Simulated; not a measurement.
## Molecular dynamics of C₃H₁₁BSi

input.yaml

```yaml
crystal:
  periodic: [false, false, false]
  atoms:
    - { symbol: B, position_ang: [0.464593, 1.364055, 1.643213] }
    - { symbol: C, position_ang: [0.45559, 1.675974, 0.139511] }
    - { symbol: Si, position_ang: [1.052033, 0.055486, -0.693429] }
    - { symbol: C, position_ang: [-0.043578, -1.419663, -0.251522] }
    - { symbol: C, position_ang: [-1.554871, -1.178935, -0.530672] }
    - { symbol: H, position_ang: [1.45148, 1.494366, 2.280725] }
    - { symbol: H, position_ang: [-0.487928, 0.903124, 2.170154] }
    - { symbol: H, position_ang: [-0.539679, 1.896901, -0.285239] }
    - { symbol: H, position_ang: [1.175272, 2.452359, -0.177446] }
    - { symbol: H, position_ang: [1.013793, 0.281667, -2.133693] }
    - { symbol: H, position_ang: [2.429179, -0.21464, -0.303385] }
    - { symbol: H, position_ang: [0.296003, -2.300482, -0.830331] }
    - { symbol: H, position_ang: [0.088443, -1.675234, 0.817206] }
    - { symbol: H, position_ang: [-1.941584, -0.338863, 0.077803] }
    - { symbol: H, position_ang: [-2.149332, -2.078915, -0.281282] }
    - { symbol: H, position_ang: [-1.732513, -0.9399, -1.597013] }
basis:
  gaussian: { orbitals: STO-3G }
hamiltonian:
  xc: pbe
  dispersion: d4
md:
  timestep: 0.25
  n_steps: 100
  ensemble: nvt_nose_hoover
  temperature: 300.0
  initial_velocities: maxwell_boltzmann
  seed: 625278
scf:
  lower_state_search: "off"
```

Launched with:

```bash
$ dft run input.yaml --threads 1 --pin off --max-ram 2048MiB --backend cpu --events-out ev --progress --plain --runs-dir out
```

It starts from a relaxed structure.

Output, in part (one step line in 2, the closing report, with atoms numbered from 0):

```
md step     0: t =     0.00 fs  T =   300.0 K  F+E_penalty+E_count = -11696.42160225 eV  E_kin = 0.542892 eV  conserved = -11695.87871025 eV  (13 SCF iters)
md step     2: t =     0.50 fs  T =   286.7 K  F+E_penalty+E_count = -11696.39744460 eV  E_kin = 0.518824 eV  conserved = -11695.87862021 eV  (12 SCF iters)
md step     4: t =     1.00 fs  T =   249.8 K  F+E_penalty+E_count = -11696.33033288 eV  E_kin = 0.452049 eV  conserved = -11695.87828503 eV  (12 SCF iters)
md step     6: t =     1.50 fs  T =   201.1 K  F+E_penalty+E_count = -11696.24164156 eV  E_kin = 0.363834 eV  conserved = -11695.87781350 eV  (12 SCF iters)
md step     8: t =     2.00 fs  T =   156.6 K  F+E_penalty+E_count = -11696.16079471 eV  E_kin = 0.283413 eV  conserved = -11695.87739660 eV  (11 SCF iters)
md step    10: t =     2.50 fs  T =   130.6 K  F+E_penalty+E_count = -11696.11355402 eV  E_kin = 0.236363 eV  conserved = -11695.87721930 eV  (11 SCF iters)
md step    12: t =     3.00 fs  T =   129.1 K  F+E_penalty+E_count = -11696.11090443 eV  E_kin = 0.233598 eV  conserved = -11695.87735246 eV  (11 SCF iters)
md step    14: t =     3.50 fs  T =   147.6 K  F+E_penalty+E_count = -11696.14478396 eV  E_kin = 0.267145 eV  conserved = -11695.87771186 eV  (11 SCF iters)
md step    16: t =     4.00 fs  T =   174.1 K  F+E_penalty+E_count = -11696.19302143 eV  E_kin = 0.315013 eV  conserved = -11695.87811985 eV  (12 SCF iters)
md step    18: t =     4.50 fs  T =   194.4 K  F+E_penalty+E_count = -11696.23003081 eV  E_kin = 0.351784 eV  conserved = -11695.87840970 eV  (12 SCF iters)
md step    20: t =     5.00 fs  T =   198.3 K  F+E_penalty+E_count = -11696.23713783 eV  E_kin = 0.358869 eV  conserved = -11695.87849357 eV  (12 SCF iters)
md step    22: t =     5.50 fs  T =   182.5 K  F+E_penalty+E_count = -11696.20829989 eV  E_kin = 0.330218 eV  conserved = -11695.87837165 eV  (12 SCF iters)
md step    24: t =     6.00 fs  T =   150.7 K  F+E_penalty+E_count = -11696.15050736 eV  E_kin = 0.272760 eV  conserved = -11695.87810072 eV  (11 SCF iters)
md step    26: t =     6.50 fs  T =   112.2 K  F+E_penalty+E_count = -11696.08033289 eV  E_kin = 0.202973 eV  conserved = -11695.87776905 eV  (12 SCF iters)
md step    28: t =     7.00 fs  T =    78.1 K  F+E_penalty+E_count = -11696.01836955 eV  E_kin = 0.141348 eV  conserved = -11695.87747531 eV  (12 SCF iters)
md step    30: t =     7.50 fs  T =    58.7 K  F+E_penalty+E_count = -11695.98296089 eV  E_kin = 0.106144 eV  conserved = -11695.87730722 eV  (12 SCF iters)
md step    32: t =     8.00 fs  T =    59.6 K  F+E_penalty+E_count = -11695.98459308 eV  E_kin = 0.107800 eV  conserved = -11695.87731979 eV  (12 SCF iters)
md step    34: t =     8.50 fs  T =    80.4 K  F+E_penalty+E_count = -11696.02248159 eV  E_kin = 0.145542 eV  conserved = -11695.87751350 eV  (12 SCF iters)
md step    36: t =     9.00 fs  T =   114.6 K  F+E_penalty+E_count = -11696.08458682 eV  E_kin = 0.207404 eV  conserved = -11695.87783078 eV  (12 SCF iters)
md step    38: t =     9.50 fs  T =   151.3 K  F+E_penalty+E_count = -11696.15124284 eV  E_kin = 0.273827 eV  conserved = -11695.87817249 eV  (12 SCF iters)
md step    40: t =    10.00 fs  T =   179.0 K  F+E_penalty+E_count = -11696.20136840 eV  E_kin = 0.323840 eV  conserved = -11695.87842801 eV  (12 SCF iters)
md step    42: t =    10.50 fs  T =   189.0 K  F+E_penalty+E_count = -11696.21946381 eV  E_kin = 0.342025 eV  conserved = -11695.87850453 eV  (12 SCF iters)
md step    44: t =    11.00 fs  T =   179.1 K  F+E_penalty+E_count = -11696.20131801 eV  E_kin = 0.324193 eV  conserved = -11695.87836277 eV  (12 SCF iters)
md step    46: t =    11.50 fs  T =   154.5 K  F+E_penalty+E_count = -11696.15625664 eV  E_kin = 0.279611 eV  conserved = -11695.87804586 eV  (12 SCF iters)
md step    48: t =    12.00 fs  T =   126.1 K  F+E_penalty+E_count = -11696.10426321 eV  E_kin = 0.228125 eV  conserved = -11695.87767971 eV  (11 SCF iters)
md step    50: t =    12.50 fs  T =   106.3 K  F+E_penalty+E_count = -11696.06815706 eV  E_kin = 0.192399 eV  conserved = -11695.87742223 eV  (11 SCF iters)
md step    52: t =    13.00 fs  T =   104.1 K  F+E_penalty+E_count = -11696.06393531 eV  E_kin = 0.188334 eV  conserved = -11695.87738284 eV  (11 SCF iters)
md step    54: t =    13.50 fs  T =   120.7 K  F+E_penalty+E_count = -11696.09413372 eV  E_kin = 0.218483 eV  conserved = -11695.87756416 eV  (12 SCF iters)
md step    56: t =    14.00 fs  T =   150.2 K  F+E_penalty+E_count = -11696.14756266 eV  E_kin = 0.271770 eV  conserved = -11695.87787301 eV  (12 SCF iters)
md step    58: t =    14.50 fs  T =   181.8 K  F+E_penalty+E_count = -11696.20491577 eV  E_kin = 0.329032 eV  conserved = -11695.87817789 eV  (12 SCF iters)
md step    60: t =    15.00 fs  T =   205.0 K  F+E_penalty+E_count = -11696.24682001 eV  E_kin = 0.371000 eV  conserved = -11695.87837099 eV  (12 SCF iters)
md step    62: t =    15.50 fs  T =   212.8 K  F+E_penalty+E_count = -11696.26068170 eV  E_kin = 0.385119 eV  conserved = -11695.87839752 eV  (12 SCF iters)
md step    64: t =    16.00 fs  T =   204.0 K  F+E_penalty+E_count = -11696.24429709 eV  E_kin = 0.369161 eV  conserved = -11695.87825945 eV  (12 SCF iters)
md step    66: t =    16.50 fs  T =   183.0 K  F+E_penalty+E_count = -11696.20583860 eV  E_kin = 0.331228 eV  conserved = -11695.87800686 eV  (12 SCF iters)
md step    68: t =    17.00 fs  T =   158.4 K  F+E_penalty+E_count = -11696.16075050 eV  E_kin = 0.286671 eV  conserved = -11695.87772298 eV  (12 SCF iters)
md step    70: t =    17.50 fs  T =   139.7 K  F+E_penalty+E_count = -11696.12652901 eV  E_kin = 0.252891 eV  conserved = -11695.87750247 eV  (11 SCF iters)
md step    72: t =    18.00 fs  T =   134.5 K  F+E_penalty+E_count = -11696.11678947 eV  E_kin = 0.243440 eV  conserved = -11695.87742282 eV  (11 SCF iters)
md step    74: t =    18.50 fs  T =   145.5 K  F+E_penalty+E_count = -11696.13644867 eV  E_kin = 0.263228 eV  conserved = -11695.87751474 eV  (11 SCF iters)
md step    76: t =    19.00 fs  T =   169.4 K  F+E_penalty+E_count = -11696.17978847 eV  E_kin = 0.306589 eV  conserved = -11695.87775023 eV  (11 SCF iters)
md step    78: t =    19.50 fs  T =   198.4 K  F+E_penalty+E_count = -11696.23223294 eV  E_kin = 0.359043 eV  conserved = -11695.87804969 eV  (11 SCF iters)
md step    80: t =    20.00 fs  T =   222.3 K  F+E_penalty+E_count = -11696.27528862 eV  E_kin = 0.402199 eV  conserved = -11695.87830996 eV  (12 SCF iters)
md step    82: t =    20.50 fs  T =   232.2 K  F+E_penalty+E_count = -11696.29299565 eV  E_kin = 0.420175 eV  conserved = -11695.87843700 eV  (12 SCF iters)
md step    84: t =    21.00 fs  T =   224.0 K  F+E_penalty+E_count = -11696.27779134 eV  E_kin = 0.405433 eV  conserved = -11695.87837794 eV  (12 SCF iters)
md step    86: t =    21.50 fs  T =   200.0 K  F+E_penalty+E_count = -11696.23368299 eV  E_kin = 0.361932 eV  conserved = -11695.87814972 eV  (12 SCF iters)
md step    88: t =    22.00 fs  T =   168.0 K  F+E_penalty+E_count = -11696.17508825 eV  E_kin = 0.303978 eV  conserved = -11695.87784263 eV  (11 SCF iters)
md step    90: t =    22.50 fs  T =   138.5 K  F+E_penalty+E_count = -11696.12117518 eV  E_kin = 0.250605 eV  conserved = -11695.87758653 eV  (11 SCF iters)
md step    92: t =    23.00 fs  T =   120.3 K  F+E_penalty+E_count = -11696.08793612 eV  E_kin = 0.217713 eV  conserved = -11695.87748413 eV  (11 SCF iters)
md step    94: t =    23.50 fs  T =   117.1 K  F+E_penalty+E_count = -11696.08198682 eV  E_kin = 0.211925 eV  conserved = -11695.87755447 eV  (11 SCF iters)
md step    96: t =    24.00 fs  T =   126.6 K  F+E_penalty+E_count = -11696.09918745 eV  E_kin = 0.229184 eV  conserved = -11695.87774061 eV  (11 SCF iters)
md step    98: t =    24.50 fs  T =   142.6 K  F+E_penalty+E_count = -11696.12794206 eV  E_kin = 0.258001 eV  conserved = -11695.87795658 eV  (12 SCF iters)
md step   100: t =    25.00 fs  T =   157.3 K  F+E_penalty+E_count = -11696.15446602 eV  E_kin = 0.284670 eV  conserved = -11695.87813077 eV  (13 SCF iters)
Total energy: -11696.15449265 eV, -429.8257496666 hartree
Atom 0 at     0.556716     1.370660     1.656155 Å, force    -2.182447    -0.575468    -1.493533 eV/Å
Atom 1 at     0.406634     1.693385     0.123930 Å, force     0.696157    -0.342988     0.775174 eV/Å
Atom 2 at     1.025029     0.059921    -0.662415 Å, force    -0.062306    -0.945694    -0.473857 eV/Å
Atom 3 at    -0.044813    -1.438319    -0.231242 Å, force    -0.017356    -0.233806     0.752724 eV/Å
Atom 4 at    -1.525089    -1.168530    -0.598308 Å, force    -0.249275    -0.167709     0.681657 eV/Å
Atom 5 at     1.519649     1.597044     2.203198 Å, force     1.468328     0.392779     0.820835 eV/Å
Atom 6 at    -0.308000     0.749306     2.230992 Å, force     0.536273     0.492039    -0.383476 eV/Å
Atom 7 at    -0.607780     1.814769    -0.269821 Å, force    -0.417429     0.096095     0.074161 eV/Å
Atom 8 at     1.058810     2.495568    -0.272838 Å, force    -0.060934    -0.030017     0.150800 eV/Å
Atom 9 at     0.967448     0.075959    -2.114035 Å, force    -0.047685     0.555325    -0.158927 eV/Å
Atom 10 at     2.389977    -0.298061    -0.359744 Å, force     0.362864     0.253354     0.333310 eV/Å
Atom 11 at     0.345471    -2.337603    -0.774765 Å, force    -0.185738     0.415372     0.362539 eV/Å
Atom 12 at     0.005028    -1.622903     0.872956 Å, force     0.091118    -0.233140    -0.571120 eV/Å
Atom 13 at    -1.924469    -0.380483     0.065351 Å, force     0.029786     0.420004    -0.377751 eV/Å
Atom 14 at    -2.219686    -2.004924    -0.446372 Å, force     0.191981    -0.713519     0.170198 eV/Å
Atom 15 at    -1.615677    -0.911833    -1.650391 Å, force    -0.153336     0.617372    -0.662735 eV/Å
Dipole moment:    -0.004162     0.030308    -0.180422 e Å
```

The run went to its last step. The conserved energy stayed within 0.093 meV per atom of its start (net change 0.036 meV per atom), so the integration is sound. The mean temperature of the second half is 45 % below the set value. A run of 0.025 ps of so small a system gives no equilibrium averages. Limits of this set-up: minimal basis.

The same pairs are bonded in the first frame and the last. Pairs count as bonded within 1.25 times the sum of covalent radii (0.12 Å more for H–H).

Last frame:

```xyz
16
Properties=species:S:1:pos:R:3
B 0.557 1.371 1.656
C 0.407 1.693 0.124
Si 1.025 0.060 -0.662
C -0.045 -1.438 -0.231
C -1.525 -1.169 -0.598
H 1.520 1.597 2.203
H -0.308 0.749 2.231
H -0.608 1.815 -0.270
H 1.059 2.496 -0.273
H 0.967 0.076 -2.114
H 2.390 -0.298 -0.360
H 0.345 -2.338 -0.775
H 0.005 -1.623 0.873
H -1.925 -0.381 0.065
H -2.220 -2.005 -0.446
H -1.616 -0.912 -1.650
```

Time of the run: 3.1 min on 1 CPU thread of a shared host.
